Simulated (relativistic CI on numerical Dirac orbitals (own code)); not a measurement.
# Electric-dipole lines of No24+

These numbers are calculated, not measured: Dirac-Coulomb-Breit CI, orbitals from a KLI potential per configuration, model QED, unscaled Slater integrals (own radial code, finite nucleus).

Configuration list (outside the closed core [Kr] 4d10 4f14): 5s2 5p6 5d10, 5s2 5p6 5d9 5f, 5s2 5p6 5d9 6s, 5s2 5p6 5d9 5g, 5s2 5p5 5d10 5f, 5s2 5p6 5d9 6p, 5s2 5p5 5d10 5g, 5s2 5p6 5d9 6d, 5s 5p6 5d10 5f. Double excitations out of closed p, d and f shells are left out; levels of such configurations are missing from the list, as are those of other unlisted configurations, and high levels can miss mixing partners.

```
λ vac (Å)                      Lower                      Upper   A (s⁻¹)  log gf  S velocity/length
   47.231  5s2 5p6 5d9 5f 3H°_4 [18]  5s2 5p5 5d10 5f 3G_3 [84]  2.35e+12    0.74               0.98
   47.246  5s2 5p6 5d9 5f 1H°_5 [22]  5s2 5p5 5d10 5f 3G_4 [87]  2.28e+12    0.84               0.97
   57.740      5s2 5p6 5d10 1S_0 [1]  5s2 5p6 5d9 6p 3D°_1 [29]  4.45e+12    0.82               0.68
   60.308      5s2 5p6 5d10 1S_0 [1]  5s2 5p6 5d9 5f 1P°_1 [27]  4.53e+12    0.87               0.61
   71.504   5s2 5p6 5d9 5f 3P°_0 [2]  5s2 5p5 5d10 5f 3D_1 [71]  8.19e+11    0.28               0.75
   72.123   5s2 5p6 5d9 5f 3P°_1 [3]  5s2 5p5 5d10 5f 3F_2 [72]  6.60e+11    0.41               0.76
   72.285   5s2 5p6 5d9 5f 3P°_1 [3]  5s2 5p5 5d10 5f 3D_1 [71]  1.08e+12    0.41               0.77
   73.434   5s2 5p6 5d9 5f 3D°_2 [7]  5s2 5p5 5d10 5f 3F_2 [72]  9.47e+11    0.58               0.78
   74.145  5s2 5p6 5d9 5f 1D°_2 [11]  5s2 5p5 5d10 5f 3D_3 [73]  6.61e+11    0.58               0.78
   74.583   5s2 5p6 5d9 5f 3F°_3 [8]  5s2 5p5 5d10 5f 3F_3 [70]  7.10e+11    0.62               0.80
   74.611   5s2 5p6 5d9 5f 3H°_5 [6]   5s2 5p6 5d9 5g 3H_4 [68]  4.52e+11    0.53               0.90
   74.813   5s2 5p6 5d9 5f 3G°_4 [9]  5s2 5p5 5d10 5f 3F_3 [70]  5.86e+11    0.54               0.87
   74.983  5s2 5p6 5d9 5f 3H°_6 [10]  5s2 5p5 5d10 5f 3G_5 [69]  5.27e+11    0.69               0.93
   75.133  5s2 5p6 5d9 5f 3F°_4 [12]  5s2 5p5 5d10 5f 3F_4 [74]  6.11e+11    0.67               0.79
   75.582   5s2 5p6 5d9 5f 3F°_3 [8]   5s2 5p6 5d9 5g 3H_4 [68]  4.24e+11    0.51               0.87
   75.706  5s2 5p6 5d9 5f 3G°_5 [13]  5s2 5p5 5d10 5f 3F_4 [74]  5.56e+11    0.63               0.88
   75.818   5s2 5p6 5d9 5f 3G°_4 [9]   5s2 5p6 5d9 5g 3H_4 [68]  4.30e+11    0.52               0.81
   76.545  5s2 5p6 5d9 5f 3F°_4 [12]  5s2 5p5 5d10 5f 3G_5 [69]  4.62e+11    0.65               0.83
   77.492  5s2 5p6 5d9 5f 3H°_4 [18]   5s2 5p6 5d9 5g 3I_5 [77]  9.77e+11    0.99               0.97
   77.632   5s2 5p6 5d9 5f 3G°_4 [9]   5s2 5p6 5d9 5g 1H_5 [60]  7.01e+11    0.84               0.96
   77.700   5s2 5p6 5d9 5f 3H°_5 [6]   5s2 5p6 5d9 5g 3I_6 [58]  9.52e+11    1.05               0.99
   77.781  5s2 5p6 5d9 5f 3G°_3 [21]   5s2 5p6 5d9 5g 3H_4 [82]  7.34e+11    0.78               0.94
   79.360  5s2 5p6 5d9 5f 3G°_4 [24]   5s2 5p6 5d9 5g 3H_5 [81]  9.14e+11    0.98               0.92
   79.447  5s2 5p6 5d9 5f 3H°_6 [10]   5s2 5p6 5d9 5g 3I_7 [57]  9.33e+11    1.12               0.99
   79.688  5s2 5p6 5d9 5f 1H°_5 [22]   5s2 5p6 5d9 5g 1I_6 [78]  9.46e+11    1.07               0.97
   79.807  5s2 5p6 5d9 5f 3G°_5 [13]   5s2 5p6 5d9 5g 3H_6 [62]  8.49e+11    1.02               0.95
   124.53  5s2 5p6 5d9 6p 3F°_3 [26]   5s2 5p6 5d9 6d 3G_4 [39]  3.27e+11    0.83               1.02
   149.24    5s2 5p6 5d9 6s 3D_3 [4]  5s2 5p6 5d9 6p 3D°_3 [33]  1.01e+11    0.37               0.99
   153.33    5s2 5p6 5d9 6s 3D_3 [4]  5s2 5p6 5d9 6p 3F°_4 [30]  1.70e+11    0.73               1.00
   192.50  5s2 5p6 5d9 6p 3F°_4 [30]   5s2 5p6 5d9 6d 3G_5 [43]  1.36e+11    0.92               0.99
```

Terms are leading LS components. Brackets give the number of a level in order of energy, since labels repeat. The list gives strong lines, with weight on those to low levels. Levels whose partners in the same complex of configurations lie outside the list can be far off, and so can their lines. Rates are taken at the computed energies, electric ones in the length gauge. A velocity-to-length ratio far from 1 marks an uncertain rate.

At this charge energies of transitions that change n are usually good to better than 1 %, and those within a shell (Δn = 0) to a few per cent.

LS names give the leading component of a level, which can be under half, so a name can repeat, a term be missing and a line seem to break the LS rules.

Cost: the run behind this took 1.5 s of wall time on one thread of Arm Neoverse N1. The host was shared with other jobs, which can slow a run.
